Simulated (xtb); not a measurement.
xtb input (GFN2-xTB):

```bash
xtb mol.xyz --gfn 2 --ohess tight --chrg 1 --uhf 1
```
mol.xyz:
```
2

Tl    -0.79754606    -0.72673499    -0.71991833
Cl     0.81190745     0.71525368     0.72051302
```

End of the output:

```
   ------------------------------------------------------------------------
       1    123.93    -0.90582 ( 97.42%)    -0.78745 (  2.58%)    -0.90276
   ------------------------------------------------------------------------

   temp. (K)  partition function   enthalpy   heat capacity  entropy
                                   cal/mol     cal/K/mol   cal/K/mol   J/K/mol
 298.15  VIB   2.22                  432.883      1.905      3.028
         ROT  0.370E+04              592.502      1.987     18.315
         INT  0.822E+04             1025.385      3.892     21.343
         TR   0.359E+28             1481.254      4.968     42.306
         TOT                        2506.6389     8.8603    63.6498   266.3108

       T/K    H(0)-H(T)+PV         H(T)/Eh          T*S/Eh         G(T)/Eh
   ------------------------------------------------------------------------
    298.15    0.399458E-02    0.427692E-02    0.302421E-01   -0.259652E-01
   ------------------------------------------------------------------------

         :::::::::::::::::::::::::::::::::::::::::::::::::::::
         ::                  THERMODYNAMIC                  ::
         :::::::::::::::::::::::::::::::::::::::::::::::::::::
         :: total free energy          -5.742290319061 Eh   ::
         ::.................................................::
         :: total energy               -5.716325161810 Eh   ::
         :: zero point energy           0.000282336011 Eh   ::
         :: G(RRHO) w/o ZPVE           -0.026247493262 Eh   ::
         :: G(RRHO) contrib.           -0.025965157251 Eh   ::
         :::::::::::::::::::::::::::::::::::::::::::::::::::::

optimized geometry written to: xtbopt.xyz

           -------------------------------------------------
          | TOTAL ENERGY               -5.716325161810 Eh   |
          | TOTAL ENTHALPY             -5.712048242462 Eh   |
Note: The following floating-point exceptions are signalling: IEEE_UNDERFLOW_FLAG IEEE_DENORMAL
normal termination of xtb
          | TOTAL FREE ENERGY          -5.742290319061 Eh   |
          | GRADIENT NORM               0.000003922882 Eh/α |
          | HOMO-LUMO GAP               9.951655764079 eV   |
           -------------------------------------------------

------------------------------------------------------------------------
------------------------------------------------------------------------
 total:
 SCF:
 ANC optimizer:
 analytical hessian:
```
